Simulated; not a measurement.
Basis-set series for CH₃F₃Hf, SMILES `[CH3][Hf]([F])([F])[F]`. Total charge 0; spin multiplicity 1. Hf takes the def2 core potential. The geometry is a stationary point of PBE0-D4/def2-TZVP.

```json
{"functional": "PBE0-D4", "basis": "def2-TZVPP", "functions": "222", "energy (Eh)": "-387.54003", "HOMO (eV)": "-8.51", "LUMO (eV)": "-0.60"}
{"functional": "PBE0-D4", "basis": "def2-QZVPP", "functions": "399", "energy (Eh)": "-387.55924", "HOMO (eV)": "-8.51", "LUMO (eV)": "-0.60"}
{"functional": "ωB97M-V", "basis": "def2-TZVPP", "functions": "222", "energy (Eh)": "-387.71315", "HOMO (eV)": "-10.76", "LUMO (eV)": "0.60"}
{"functional": "ωB97M-V", "basis": "def2-QZVPP", "functions": "399", "energy (Eh)": "-387.73103", "HOMO (eV)": "-10.76", "LUMO (eV)": "0.32"}
```

(1) Give the rows for def2-SVP. (Estimate.)

Answers

(1) The program gave:
| functional | basis | functions | energy (Eh) | HOMO (eV) | LUMO (eV) |
| --- | --- | --- | --- | --- | --- |
| PBE0-D4 | def2-SVP | 103 | -387.10958 | -8.51 | -0.65 |
| ωB97M-V | def2-SVP | 103 | -387.27104 | -10.74 | 0.82 |

Positive LUMOs are unbound and depend on the basis.

Wall-clock times of runs on this molecule (8 atoms): PBE0-D4/def2-SVP single point, 0.75 s; PBE0-D4/def2-QZVPP single point, 4.3 s; wB97M-V/def2-TZVPP single point, 8.5 s; PBE0-D4/def2-TZVP vibrational analysis, 71 s. They ran on 4 threads of Arm Neoverse V2. The hosts were shared, so the times are rough. The program was a development build.
